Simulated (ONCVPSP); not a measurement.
## PBE ONCV dataset for I, scalar-relativistic all-electron reference.

```json
{
  "Element": "iodine",
  "Generator": "ONCVPSP 4.0.1",
  "Type": "optimised norm-conserving Vanderbilt (ONCV)",
  "Functional": "PBE",
  "Relativity": "scalar-relativistic",
  "Frozen core": "[Kr] 4d10",
  "Valence charge": "7",
  "Reference configuration": "5s2 5p3 (charge +2)",
  "Partial waves": "5s: rc 1.35 bohr, ncon 5, nbas 8, qcut 4.6 1/bohr, 3 projectors, debl 1 Ha; 5p: rc 1.55 bohr, ncon 4, nbas 8, qcut 6.3 1/bohr, 2 projectors, debl 2.3 Ha; d scattering state at 0.1 Ha: rc 1.15 bohr, ncon 4, nbas 7, qcut 7.8 1/bohr, 2 projectors, debl 3.5 Ha",
  "Local potential": "polynomial inside 1.00 bohr (lpopt 5, dvloc0 6 Ha)",
  "Core correction": "Teter function, fcfact 5.75, rcfact 1.45"
}
```

All-electron outer shells of the reference configuration (PBE, scalar-relativistic, ld1.x):

| shell | level (eV) | outermost node (bohr) | outermost maximum (bohr) |
| --- | --- | --- | --- |
| 4p | -147.95 | 0.37 | 0.72 |
| 4d | -70.59 | 0.35 | 0.78 |
| 5s | -36.00 | 0.88 | 1.68 |
| 5p | -24.48 | 0.96 | 1.92 |

Q: Does the generator finish with these settings?

A: No. ONCVPSP 4.0.1 stopped with "optimize: ERROR ps0norm > uunorm, code will stop": the continuity conditions at rc already need more norm inside rc than the all-electron wave has, so norm conservation cannot be met. It happened in the s channel.

Time and hardware: the ONCVPSP run behind this lasted 0.36 s of wall time on one thread (processor not recorded). Launch command: `oncvpsp.x < I.dat > I.out`.
